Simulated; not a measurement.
Effect of the nuclear size on the dubnium ion Db+, [Rn] 5f14 6d2 7s2. Calculated with a radial shooting solver on a logarithmic mesh with Libxc functionals: Dirac Kohn-Sham, BLYP, spin-unpolarised, spherical densities, finite nucleus; open shells fill j = l - 1/2 first; Fermi nuclear charge, rms radius 5.96 fm. The rms radius is varied about that value; shifts are against it.

rms radius (fm),total energy shift (eV),density at nucleus (e/bohr^3),1s1/2 shift (meV),2s1/2 shift (meV),6s1/2 shift (meV),6p1/2 shift (meV),7s1/2 shift (meV),6d3/2 shift (meV),7p1/2 (empty) shift (meV)
4.8335,-466,2.213e+07,-172000,-33600,-130,-6.07,-12.1,7.66,1.91
5.5487,-173,1.987e+07,-63600,-12400,-48.2,-2.27,-4.47,2.84,0.707
5.9599,0,1.879e+07,0.000,0.000,0.000,0.000,0.000,0.000,0.000
6.4367,204,1.768e+07,75000,14700,56.8,2.70,5.26,-3.35,-0.830
6.8122,366,1.691e+07,135000,26400,102,4.88,9.47,-6.02,-1.49

Slopes of the eigenvalues against <r^2> in GHz/fm^2, as finite differences over the two radii next to the reference (eigenvalue slopes, not the field-shift constants of lines): 1s1/2 3150000, 2s1/2 616000, 6s1/2 2380, 6p1/2 113, 7s1/2 221, 6d3/2 -140, 7p1/2 (empty) -34.9.

Timing: 5 timed runs behind this took 0.21 s of wall time each, on one thread (processor not recorded).
